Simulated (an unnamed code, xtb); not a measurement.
Ranking isomers of C4H11BO2

6 gas-phase structures of C4H11BO2, from a drawn sample of its isomers (lower ones may exist). Each was relaxed with GFN2-xTB; where two conformers were screened, the lower at r2SCAN-D4/def2-SVP is listed:

A. `CCOBOCC`, a singlet
B. `COBOC(C)C`, a singlet
C. `CCCOBOC`, a singlet
D. `CCCCB(O)O`, a singlet
E. `CC(C)CB(O)O`, a singlet
F. `CCCOB(C)O`, a singlet

Task: Make a reasoned guess at their ranking by r2SCAN-D4/def2-SVP single-point energy.

Result: Calculated order at r2SCAN-D4/def2-SVP: E (0.0), D (1.2), F (7.1), A (26.7), B (27.6), C (30.3) kcal/mol. Less than 1 kcal/mol parts A and B, so the order within that pair means little.

Energies above the lowest of each column, in kcal/mol; the last columns are at PBE0-D3(BJ)/def2-SVP geometries and were run for some of them only (a dash: not run or not comparable):

```json
{"structure": "E", "GFN2-xTB": "0.0", "HF/STO-3G": "3.6", "r2SCAN-D4/def2-SVP": "0.0", "PBE0-D3(BJ)/def2-SVP": "0.0", "CCSD(T)/def2-SVP + ΔMP2/def2-TZVPP": "0.0"}
{"structure": "D", "GFN2-xTB": "1.2", "HF/STO-3G": "3.8", "r2SCAN-D4/def2-SVP": "1.2", "PBE0-D3(BJ)/def2-SVP": "0.7", "CCSD(T)/def2-SVP + ΔMP2/def2-TZVPP": "1.8"}
{"structure": "F", "GFN2-xTB": "3.0", "HF/STO-3G": "0.0", "r2SCAN-D4/def2-SVP": "7.1", "PBE0-D3(BJ)/def2-SVP": "7.5", "CCSD(T)/def2-SVP + ΔMP2/def2-TZVPP": "9.6"}
{"structure": "A", "GFN2-xTB": "2.3", "HF/STO-3G": "7.2", "r2SCAN-D4/def2-SVP": "26.7", "PBE0-D3(BJ)/def2-SVP": "–", "CCSD(T)/def2-SVP + ΔMP2/def2-TZVPP": "–"}
{"structure": "B", "GFN2-xTB": "4.8", "HF/STO-3G": "9.2", "r2SCAN-D4/def2-SVP": "27.6", "PBE0-D3(BJ)/def2-SVP": "–", "CCSD(T)/def2-SVP + ΔMP2/def2-TZVPP": "–"}
{"structure": "C", "GFN2-xTB": "4.3", "HF/STO-3G": "9.5", "r2SCAN-D4/def2-SVP": "30.3", "PBE0-D3(BJ)/def2-SVP": "–", "CCSD(T)/def2-SVP + ΔMP2/def2-TZVPP": "–"}
```

CCSD(T)/def2-SVP + ΔMP2/def2-TZVPP puts E lowest of those it was run on; HF/STO-3G picks F. Flexible structures stand in one conformer each, not always the lowest. Frequencies (GFN2-xTB) were run for D, E, F alone. ΔMP2 is the change of the MP2 energy from the smaller to the larger basis.

Over these structures GFN2-xTB departs from r2SCAN-D4/def2-SVP by 11.5 kcal/mol on average once a common shift is removed. The r2SCAN-D4/def2-SVP energy: about 1.9 s on a shared host (unnamed code).

Hardware for the timed runs behind this: 4 threads of Arm Neoverse V1. The machines were shared, and the unnamed code was a development build.
